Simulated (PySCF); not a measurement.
CH5GaN, charge +1, singlet, geometry from GFN2-xTB (such geometries of metal compounds can be far from the true shape); M062X/6-31G** (PySCF).

A correct input:

The PySCF input:
```python
from pyscf import gto, scf, dft

mol = gto.Mole()
mol.atom = '''
    Ga   -0.020782   -0.041393    0.018720
    C    -0.329657    1.590347   -1.183725
    H    -1.183712    2.142603   -0.780540
    H    -0.533255    1.223758   -2.194273
    H     0.585327    2.190416   -1.152936
    N     0.456383   -1.421577    1.124747
    H     0.548975   -2.362451    0.735364
    H     0.010157   -1.502186    2.041189
'''
mol.basis = '6-31g**'
mol.charge = 1
mol.spin = 0
mol.verbose = 3
mol.build()

mf = dft.RKS(mol)
mf.xc = 'm062x'
mf.kernel()
```

It converges to -2020.13368 Eh.

Edit:
```diff
 mf.xc = 'm062x'
+mf.grids.level = 0
 mf.kernel()
```

### Question
Predict the outcome of the edited job.

### Answer
grids.level = 0 is too coarse. The run ends without an error, but with the wrong result: -2020.02443 Eh against -2020.13368 Eh for the correct input (68.6 kcal/mol). Signs: electrons on the grid 48.013 in place of 48.000.

Edit:
```diff
 mf = dft.RKS(mol)
-mf.xc = 'm062x'
+mf.xc_code = 'm062x'
 mf.kernel()
```

### Question
Predict the outcome of the edited job.

### Answer
The functional was set on a name that is no attribute, so the default LDA ran. The run ends without an error, but with the wrong result: -2016.32189 Eh against -2020.13368 Eh for the correct input (3.81 Eh). Signs: functional in use LDA,VWN in place of m062x.

Edit:
```diff
 mol.basis = '6-31g**'
-mol.charge = 1
 mol.spin = 0
```

### Question
What happens when this is run?

### Answer
The charge was left out. The run stops with an error: `RuntimeError: Electron number 49 and spin 0 are not consistent`.
